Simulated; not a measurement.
## Worked example: the barrier

An elementary step of CH5FOSSi, closed shell (CH₄OSSi ([O][C]([SiH3])[SH]) + HF → CH₄OSSi ([OH][C]([SiH3])[S]) + HF; bonds formed: H1–F7, O5–H6; bonds broken: H1–S2, H6–F7). “Start” is the structure reached by relaxing down from the saddle towards the reactants; PBE0-D4/def2-TZVP structures. The saddle:

```
10
angstrom
H 1.3952 1.2898 -1.3847
S 1.6753 0.0126 -0.5977
C 0.0671 0.0444 -0.0610
Si -0.5724 -1.3180 1.1192
O -0.7565 0.9427 -0.3994
H -0.2192 1.6929 -1.1064
F 0.6120 2.2262 -1.7637
H -0.9740 -0.6466 2.3779
H 0.5152 -2.2945 1.3498
H -1.7428 -1.9496 0.4660
```

Basis: def2-TZVPP and def2-QZVPP; cores frozen in the correlated methods.

Energies in eV:

| quantity | saddle | start |
| --- | --- | --- |
| Hartree–Fock, triple zeta (X = 3) | -24534.08911 | -24535.15819 |
| Hartree–Fock, quadruple zeta (X = 4) | -24534.89409 | -24535.97329 |
| MP2 correlation, X = 3 | -26.91657 | -26.32335 |
| MP2 correlation, X = 4 | -29.10561 | -28.50545 |
| CCSD(T) correlation, X = 3 | -29.04045 | -28.51857 |

Question: Work out the barrier at the basis limit: extrapolate Hartree–Fock as E(X) = E∞ + A exp(−7.88 √X) and the MP2 correlation as E(X) = E∞ + B X^−2.97 (the exponents that Neese and Valeev fitted for def2-TZVPP and QZVPP), then add CCSD(T) − MP2 in triple zeta.

Answer: Each step is linear, so take the differences first (saddle − start): Hartree–Fock 1.06908 (X = 3) and 1.07920 (X = 4); MP2 correlation -0.59322 and -0.60016; CCSD(T) correlation -0.52188.
Two points give E∞ = E(4) + w [E(4) − E(3)], with w = 1/(exp(7.88 (2 − √3)) − 1) = 0.1377 for Hartree–Fock and w = 1/((4/3)^2.97 − 1) = 0.7407 for the correlation.
Hartree–Fock: 1.07920 + 0.1377 × 0.01012 = 1.0806 eV.
MP2 correlation: -0.60016 + 0.7407 × (-0.00694) = -0.6053 eV.
CCSD(T) − MP2: -0.52188 − (-0.59322) = 0.0713 eV.
Sum: 1.0806 + (-0.6053) + 0.0713 = 0.5466 eV, or 12.60 kcal/mol. Plain CCSD(T) in triple zeta gives 0.5472 eV, so the larger basis shifts the result by -0.0006 eV.

The T1 diagnostic stays at or below 0.019.

Labels in which every atom is bracketed show which atoms are joined, not bond orders.

For scale, one of the runs: CCSD(T)/def2-TZVPP, 247 basis functions, launched by `dft run in.yaml --threads 4 --pin off --events-out ev --progress --plain --max-ram 9574MiB`. Time: 3.1 min of wall clock on 4 CPU threads of an Arm Neoverse V1; the host was shared. Peak host memory: 5.1 GiB.
